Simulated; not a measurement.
TiC, closed-shell singlet (lowest of 2S+1 = 1, 3, 5, 7 at CCSD(T)/def2-TZVPP on PBE0 minima; our sources give no spin for the ground state, which may be another), most abundant isotopes (47.9479 and 12.0000 u). Constants from fifth-degree fits in 1/R to seven points on the lowest solution found; no spin–orbit coupling, no relativity up to Kr; ω_e x_e and α_e are sensitive to the fit and to any unevenness of the curve.

Correlated levels freeze the inner cores; with def2 sets outer-core shells near the valence are correlated too. CBS: X⁻³ extrapolation of the correlation energy, Hartree–Fock from the larger set.

Codes used: the program.

```tsv
level	r_e (Å)	ω_e (cm⁻¹)	ω_e x_e (cm⁻¹)	α_e (cm⁻¹)
PBE/def2-TZVPP	1.6283	901.7	3.72	0.00554
CCSD(T)/CBS(def2-TZVPP, def2-QZVPP)	1.6026	970.6	20.6	0.00748
```

Q: Derive the rotational constants, the centrifugal constant, the fundamental, the zero-point energy and the force constant.

A: 
μ = 9.59792 u.
- PBE/def2-TZVPP: B_e = 16.8576/(μ r_e²) = 0.66241 cm⁻¹; B₀ = B_e − α_e/2 = 0.65964 cm⁻¹; D = 4B_e³/ω_e² = 1.43e-06 cm⁻¹; fundamental ω_e − 2ω_e x_e = 894 cm⁻¹; zero-point energy ω_e/2 − ω_e x_e/4 = 450 cm⁻¹; k = μ(2πcω_e)² = 460 N/m; the line J = 1 ← 0 at 2B₀ = 39.55 GHz
- CCSD(T)/CBS(def2-TZVPP, def2-QZVPP): B_e = 16.8576/(μ r_e²) = 0.68382 cm⁻¹; B₀ = B_e − α_e/2 = 0.68008 cm⁻¹; D = 4B_e³/ω_e² = 1.36e-06 cm⁻¹; fundamental ω_e − 2ω_e x_e = 929 cm⁻¹; zero-point energy ω_e/2 − ω_e x_e/4 = 480 cm⁻¹; k = μ(2πcω_e)² = 533 N/m; the line J = 1 ← 0 at 2B₀ = 40.78 GHz

The CCSD(T) ω_e x_e of 20.6 cm⁻¹, against 3.72 cm⁻¹ with PBE, is implausibly large for so stiff a bond. It probably reflects a single-reference treatment that fails unevenly along the curve, so that level's ω_e x_e and α_e, and the fundamental, zero-point energy, B₀ and line derived from them, shouldn't be taken as properties of TiC. Its ω_e, and with it D and k, come from the same curve and are in doubt too.

Doubts at one or more of the structures used: T1 above 0.05 (CCSD(T)/CBS(def2-TZVPP, def2-QZVPP)); a restricted determinant that unrestricted orbitals would lower (CCSD(T)/CBS(def2-TZVPP, def2-QZVPP)).
